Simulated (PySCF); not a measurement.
Compound: C5H10P2Se.
Geometry (PBE0-D3(BJ)/def2-SVP, Å), atoms numbered from 1 in this order:
```
atom  x, y, z in Å
C1     2.1024   -1.2174   -0.8274
C2     1.0562   -0.3862   -0.1652
C3     1.0678    0.9552   -0.0842
C4    -0.0723    1.6212    0.6244
P5    -1.3620    0.2943    0.6926
P6    -2.2175    0.4017   -1.3632
Se7   -2.6813    0.2399    2.3145
C8    -0.1243   -1.0647    0.4818
H9     2.5483   -1.9314   -0.1152
H10    2.9072   -0.5974   -1.2463
H11    1.6645   -1.8159   -1.6439
H12    1.8780    1.5506   -0.5157
H13   -0.4499    2.5284    0.1272
H14    0.1644    1.8955    1.6677
H15   -3.1411    1.4161   -0.9668
H16   -3.1411   -0.6466   -1.0674
H17   -0.5325   -1.8979   -0.1129
H18    0.1112   -1.4624    1.4844
```

Linear response at CAM-B3LYP/def2-SVPD (PySCF, frozen core in the response, non-relativistic). The structure is a single PBE0-D3(BJ)/def2-SVP conformer in the gas phase; no vibrational or solvent corrections. The CAM-B3LYP/def2-SVPD calculation is non-relativistic and has no spin–orbit coupling, an omission that weighs most on selenium.

Static isotropic polarisability: 141.37 au (20.95 Å³), principal values 124.0, 134.4, 165.7 au.

(1) What is the polarisability at 1064 nm and at the sodium D line?

(2) What is the isotropic C6 coefficient between two such molecules, C6 = (3/π)∫α(iω)² dω?

(3) Which effective excitation energy ω̄ makes London's formula C6 = (3/4)α²ω̄ exact here?

(4) What n − 1 at the D line would an ideal gas of it have at 273.15 K and 1 atm (2.6868 × 10¹⁹ cm⁻³), by n − 1 = 2π·N·α′?

(5) The lowest 10 singlets have (eV, f): 4.47, 0.002; 4.51, 0.074; 5.17, 0.000; 5.34, 0.002; 5.49, 0.034; 5.54, 0.036; 5.74, 0.003; 5.79, 0.178; 5.87, 0.041; 6.13, 0.012. What share of the static polarisability do they carry in the sum over states α = Σ f/ω²?

(6) How anisotropic is the static polarisability, by Δα² = ½[(α1 − α2)² + (α2 − α3)² + (α3 − α1)²]?

(7) How many electrons N does the Slater–Kirkwood formula C6 = (3/4)·√N·α^(3/2) need to give this C6?

Results:

(1) 143.27 au at 1064 nm (+1.3 %), 147.97 au at 589.3 nm (+4.7 %). The rise at 589.3 nm is 3.47 times that at 1064 nm; a pure ω² law gives 3.26. The lowest singlet lies at 277 nm, shorter than both wavelengths.

(2) 6760 au (Eh·bohr⁶) by a ten-point quadrature over imaginary frequencies, which is 4040 eV·Å⁶ or 390 J·nm⁶/mol.

(3) ω̄ = 4·C6/(3α²) = 0.451 Eh = 12.3 eV. A one-pole form α(ω) = α/(1 − ω²/ω̄²) fitted to the 1064 nm value gives 10.1 eV. London's choice of the ionisation energy (7.82 eV, ΔSCF at the same level) gives C6 = 4310 au, 36 % too low.

(4) 37.02 × 10⁻⁴, a formal value whether or not that pressure can be reached.

(5) 9.65 au, 6.8 % of α; the largest term, 3.93 au, is that of the state at 5.79 eV. Their oscillator strengths add up to 0.38. Higher states carry the rest.

(6) Δα = 37.6 au, or 0.27 of the isotropic value.

(7) N = (4·C6/3)²/α³ = 28.8; the species has 104 electrons in all.

The TDDFT CAM-B3LYP/def2-SVPD run behind this (18 atoms in its input) took 7.7 min of wall time on one thread of Arm Neoverse N1, with a peak memory of 1.4 GiB. The host was shared, so the time is rough.
